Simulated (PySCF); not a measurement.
In(H)3(OMe2) (C₂H₉InO), SMILES COC.[InH3] (of its parts, which are bonded in the computed structure), neutral, multiplicity 1. Atoms are numbered in the order given.

```xyz
13

In     0.9659     0.0094     0.0000
H      1.1999    -0.8230     1.5158
H      1.1999    -0.8230    -1.5158
H      0.9186     1.7587     0.0000
C     -2.1235     0.0591    -1.1902
O     -1.4214    -0.2627     0.0000
C     -2.1235     0.0591     1.1902
H     -2.3124     1.1457    -1.2586
H     -1.4992    -0.2569    -2.0358
H     -3.0865    -0.4797    -1.2238
H     -3.0865    -0.4797     1.2238
H     -2.3124     1.1457     1.2586
H     -1.4992    -0.2569     2.0358
```

Coordinates come from a B3LYP-D3(BJ)/def2-SVP optimisation. The structure was generated by enumeration; whether it is a known compound was not checked. The def2 effective core potentials stand for the cores of In; spin–orbit coupling is left out.

Computed with B3LYP-D3(BJ)/def2-SVP run with PySCF 2.14.0.

Frequencies are harmonic and unscaled.

```csv
mode,ν (cm⁻¹),IR (km/mol),Raman (Å⁴/amu),depolarisation,moving atoms (share of kinetic energy)
1,52,0.0,0.3,0.75,"H 88 %, C 12 %"
2,78,2.0,1.7,0.72,"H 51 %, O 29 %, C 15 %"
3,148,0.1,1.0,0.75,"C 48 %, H 32 %, O 17 %"
4,176,9.5,0.2,0.34,"C 30 %, O 24 %, In 23 %, H 22 %"
5,204,0.0,0.4,0.75,H 98 %
6,252,7.5,2.2,0.73,"H 74 %, O 19 %"
7,368,8.2,29.4,0.75,H 94 %
8,369,13.1,21.6,0.74,"H 87 %, O 12 %"
9,432,19.2,0.7,0.06,"H 38 %, C 34 %, O 27 %"
10,604,162.3,19.7,0.74,H 98 %
11,606,157.0,20.5,0.75,H 99 %
12,635,285.1,0.8,0.34,H 97 %
13,942,73.8,7.6,0.27,"C 55 %, O 26 %, H 19 %"
14,1118,47.2,6.3,0.75,"H 50 %, C 33 %, O 17 %"
15,1159,0.4,3.4,0.75,"H 81 %, C 19 %"
16,1197,5.1,1.0,0.50,"H 72 %, C 18 %, O 10 %"
17,1199,89.5,0.5,0.75,"O 38 %, H 32 %, C 30 %"
18,1270,4.8,2.7,0.49,"H 59 %, C 25 %, O 16 %"
19,1448,0.2,4.7,0.75,H 90 %
20,1460,1.8,25.4,0.75,H 97 %
21,1467,12.5,13.4,0.69,H 94 %
22,1470,18.2,4.1,0.75,H 96 %
23,1473,9.5,15.5,0.63,H 92 %
24,1494,2.2,9.6,0.75,H 91 %
25,1720,314.6,83.5,0.55,H 99 %
26,1734,331.4,74.3,0.75,H 99 %
27,1742,31.0,286.5,0.05,H 100 %
28,3001,30.3,5.1,0.75,H 97 %
29,3008,52.9,219.9,0.02,H 97 %
30,3079,61.7,135.8,0.68,"H 90 %, C 10 %"
31,3084,0.1,14.0,0.75,"H 90 %, C 10 %"
32,3157,3.8,35.9,0.75,"H 91 %, C 9 %"
33,3157,4.9,45.8,0.54,"H 91 %, C 9 %"
```
